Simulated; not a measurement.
The same path of CH8Si2 + H2Se (14 atoms, charge 0, multiplicity 1) was run twice with different band settings. Lost on the way: Si1–C2, H6–Se7. Made: Si1–Se7, C2–H6.

All numbers below come from RKS B3LYP-D4/def2-SVP.

Relaxed end points:

```xyz
14
Properties=species:S:1:pos:R:3
Si -0.657 -0.952 0.696
C 0.683 -0.091 1.718
H -1.932 -0.175 0.748
H -0.940 -2.298 1.286
Si 0.027 -1.234 -1.546
H -0.558 3.106 0.169
Se -0.728 2.478 -1.156
H 0.909 0.900 1.296
H 0.358 0.041 2.763
H 1.613 -0.683 1.721
H 1.222 -0.389 -1.846
H -1.058 -0.872 -2.508
H 0.409 -2.658 -1.801
H 0.653 2.827 -1.540
```

```xyz
14
Properties=species:S:1:pos:R:3
Si -1.633 -0.311 -0.377
C 1.367 0.786 1.842
H -3.009 -0.762 -0.733
H -1.423 -0.540 1.082
Si -0.012 -1.412 -1.675
H 0.546 1.503 1.699
Se -1.628 1.939 -0.909
H 2.263 1.318 2.194
H 1.070 0.035 2.588
H 1.594 0.286 0.889
H 1.297 -0.711 -1.517
H -0.415 -1.364 -3.111
H 0.152 -2.837 -1.257
H -0.169 2.070 -0.715
```

Common settings: movable images 5; spring 5.0 eV/Å²; start path through a guess of the saddle point; force threshold 0.05 eV/Å; iteration limit 60; end points relaxed.

| run | climbing image | optimiser |
| --- | --- | --- |
| 1 | yes | quadratic models (default) |
| 2 | from the first iteration | lbfgs |

Question: What does each run give, and how far can it be trusted?

Answer: Run 1: converged after 17 iterations, highest image 2.221 eV above the first end. Neighbouring images differ by up to 2.1 eV, so the band resolves the path poorly. A vibrational analysis at the climbing image gives one clearly imaginary mode, 861i cm⁻¹: a first-order saddle point.
Run 2: converged after 57 iterations, highest image 2.234 eV above the first end. Neighbouring images differ by up to 1.9 eV, so the band resolves the path poorly. The order of the stationary point at the top wasn't checked.
The orbitals stay closed-shell, which can raise the energy where a bond breaks towards radicals; this wasn't checked here.

Wall-clock times: B3LYP-D4/def2-SVP relaxation (2 runs, 14 atoms), 84 to 88 s each; B3LYP-D4/def2-SVP vibrational analysis, 4.3 min; B3LYP-D4/def2-SVP path search (2 runs, 14 atoms), 6.1 to 18 min each. They ran on 4 threads of Arm Neoverse N1. Launch command: `dft run input.yaml --threads 4 --pin off --max-ram 5120MiB --backend cpu --events-out ev --progress --plain --runs-dir out`. The times give a sense of scale, and aren't a controlled comparison. The hosts were shared, and the program was a development build.
